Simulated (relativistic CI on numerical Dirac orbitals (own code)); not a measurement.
# Hs⁶⁷⁺: computed level list

Method of calculation: Dirac-Coulomb-Breit CI, separate exchange-only KLI orbitals for each configuration, model QED, unscaled Slater integrals (own radial code, finite nucleus).

CI space (outside the closed core [Ar] 3d10): 4s²4p⁶4d⁵, 4s²4p⁶4d⁴4f, 4s²4p⁵4d⁶, 4s4p⁶4d⁵4f, 4p⁶4d⁷, 4p⁵4d⁸, 4s²4p⁶4d³5s², 4s²4p⁶4d²4f5s², 4s4p⁶4d³4f5s². Double excitations out of closed p, d and f shells are left out; levels of such configurations are missing from the list, as are those of other unlisted configurations, and high levels can miss mixing partners.

The lowest level is 4s²4p⁶4d⁵ ²D5/2, with 29 % of that term; Hund's rules for 4s²4p⁶4d⁵ give ⁶S with J = 5/2, of which the calculation keeps J, while another term leads.

| No. | Configuration | Term | J | E (10³ cm⁻¹) | % | Landé g | jj configuration (%) |
| --- | --- | --- | --- | --- | --- | --- | --- |
| 1 | 4s²4p⁶4d⁵ | ²D | 5/2 | 0.0 | 29 | 1.216 | 4d5/2 (100) |
| 2 | 4s²4p⁶4d⁵ | ⁶S | 5/2 | 973.5 | 28 | 1.310 | 4d3/2^3 4d5/2^2 (99) |
| 3 | 4s²4p⁶4d⁵ | ⁴G | 7/2 | 1036.8 | 28 | 1.168 | 4d3/2^3 4d5/2^2 (100) |
| 4 | 4s²4p⁶4d⁵ | ²H | 11/2 | 1047.1 | 48 | 1.085 | 4d3/2^3 4d5/2^2 (100) |
| 5 | 4s²4p⁶4d⁵ | ⁴D | 3/2 | 1048.3 | 37 | 1.101 | 4d3/2^3 4d5/2^2 (100) |
| 6 | 4s²4p⁶4d⁵ | ²G | 9/2 | 1079.1 | 38 | 1.123 | 4d3/2^3 4d5/2^2 (100) |
| 7 | 4s²4p⁶4d⁵ | ²D | 5/2 | 1103.4 | 43 | 1.116 | 4d3/2^3 4d5/2^2 (99) |
| 8 | 4s²4p⁶4d⁵ | ²F | 7/2 | 1124.8 | 40 | 1.050 | 4d3/2^3 4d5/2^2 (100) |
| 9 | 4s²4p⁶4d⁵ | ²S | 1/2 | 1133.9 | 38 | 1.682 | 4d3/2^3 4d5/2^2 (99) |
| 10 | 4s²4p⁶4d⁵ | ²D | 3/2 | 1235.4 | 68 | 0.812 | 4d3/2^3 4d5/2^2 (99) |
| 11 | 4s²4p⁶4d⁵ | ⁶S | 5/2 | 2001.8 | 40 | 1.344 | 4d3/2^2 4d5/2^3 (99) |
| 12 | 4s²4p⁶4d⁵ | ⁴D | 7/2 | 2055.9 | 52 | 1.205 | 4d3/2^2 4d5/2^3 (100) |
| 13 | 4s²4p⁶4d⁵ | ⁴G | 11/2 | 2060.1 | 52 | 1.092 | 4d3/2^2 4d5/2^3 (100) |
| 14 | 4s²4p⁶4d⁵ | ⁴G | 9/2 | 2070.5 | 66 | 1.140 | 4d3/2^2 4d5/2^3 (100) |
| 15 | 4s²4p⁶4d⁵ | ²I | 13/2 | 2092.0 | 100 | 1.065 | 4d3/2^2 4d5/2^3 (100) |
| 16 | 4s²4p⁶4d⁵ | ⁴D | 1/2 | 2097.8 | 80 | 0.397 | 4d3/2^2 4d5/2^3 (100) |
| 17 | 4s²4p⁶4d⁵ | ⁴P | 3/2 | 2106.9 | 54 | 1.152 | 4d3/2^2 4d5/2^3 (100) |
| 18 | 4s²4p⁶4d⁵ | ²F | 5/2 | 2111.7 | 42 | 1.019 | 4d3/2^2 4d5/2^3 (100) |
| 19 | 4s²4p⁶4d⁵ | ²H | 9/2 | 2143.5 | 53 | 1.097 | 4d3/2^2 4d5/2^3 (100) |
| 20 | 4s²4p⁶4d⁵ | ²G | 7/2 | 2157.8 | 61 | 0.981 | 4d3/2^2 4d5/2^3 (100) |
| 21 | 4s²4p⁶4d⁵ | ⁴F | 5/2 | 2166.3 | 66 | 1.050 | 4d3/2^2 4d5/2^3 (100) |
| 22 | 4s²4p⁶4d⁵ | ²D | 3/2 | 2167.5 | 81 | 0.865 | 4d3/2^2 4d5/2^3 (99) |
| 23 | 4s²4p⁶4d⁵ | ⁴P | 1/2 | 2204.5 | 52 | 1.729 | 4d3/2^2 4d5/2^3 (98) |
| 24 | 4s²4p⁶4d⁵ | ²G | 7/2 | 2207.1 | 50 | 1.024 | 4d3/2^2 4d5/2^3 (100) |
| 25 | 4s²4p⁶4d⁵ | ²G | 9/2 | 2256.3 | 82 | 1.101 | 4d3/2^2 4d5/2^3 (100) |
| 26 | 4s²4p⁶4d⁵ | ²P | 3/2 | 2337.9 | 74 | 1.174 | 4d3/2^2 4d5/2^3 (100) |
| 27 | 4s²4p⁶4d⁵ | ²D | 5/2 | 2366.2 | 83 | 1.172 | 4d3/2^2 4d5/2^3 (99) |
| 28 | 4d⁴(3P)4f | ⁴G° | 5/2 | 2775.1 | 29 | 0.835 | 4d3/2^4 4f5/2 (99) |
| 29 | 4s²4p⁶4d⁵ | ⁴P | 5/2 | 3097.7 | 32 | 1.267 | 4d3/2 4d5/2^4 (99) |
| 30 | 4s²4p⁶4d⁵ | ²F | 7/2 | 3154.5 | 28 | 1.175 | 4d3/2 4d5/2^4 (100) |

Energies count from the lowest computed level; ° marks odd parity. Percentages are summed over parent terms; the parents shown are those of the largest component, closed shells are left out there. Filled j subshells are mostly left out of the jj labels.

The mean weight of the leading LS term, summed over parents, in these 30 levels is 52 %, and that of the leading jj configuration (from the same eigenvectors) 100 %, so jj coupling describes them better and the LS labels are nominal.

At this charge energies of transitions that change n are usually good to better than 1 %, and those within a shell (Δn = 0) to a few per cent.

LS names give the leading component of a level, which can be under half, so a name can repeat, a term be missing and a line seem to break the LS rules.

The calculation behind this took 0.81 s (wall time) on one thread of Intel Xeon 6975P-C (Granite Rapids). The host was shared with other jobs, which can slow a run.
